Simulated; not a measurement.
Xe+, configuration [Kr] 4d10 5s2 5p4 4f1 (not the ground configuration). Calculated with a radial shooting solver on a logarithmic mesh with Libxc functionals: Dirac Kohn-Sham, PBE, spin-unpolarised, spherical densities, point nucleus; open shells fill j = l - 1/2 first.

Radial electron density D(r) = 4 pi r^2 rho(r):

| r (bohr) | D(r) (e/bohr) |
|---|---|
| 0.004695 | 24.38 |
| 0.006518 | 36.60 |
| 0.008976 | 50.64 |
| 0.01246 | 63.99 |
| 0.01716 | 71.08 |
| 0.02382 | 69.03 |
| 0.0328 | 62.85 |
| 0.04554 | 65.88 |
| 0.06271 | 82.25 |
| 0.08705 | 90.66 |
| 0.1199 | 74.74 |
| 0.1664 | 65.85 |
| 0.2292 | 76.87 |
| 0.3182 | 58.13 |
| 0.4381 | 27.90 |
| 0.6082 | 28.88 |
| 0.8376 | 24.78 |
| 1.153 | 11.03 |
| 1.601 | 5.562 |
| 2.205 | 3.204 |
| 3.061 | 0.9409 |
| 4.216 | 0.1842 |
| 5.852 | 0.1185 |
| 8.059 | 0.1165 |
| 11.19 | 0.04928 |
| 15.41 | 0.006804 |
| 21.39 | 0.0001792 |

D(r) has 5 maxima, at r = 0.0187, 0.0823, 0.237, 0.675, 6.98 bohr, and minima at 0.0364, 0.155, 0.494, 5.36 bohr, inside which lie 2.02, 11.16, 29.00, 52.30 electrons.

Timing: the calculation behind this took 0.21 s of wall time on one thread (processor not recorded).
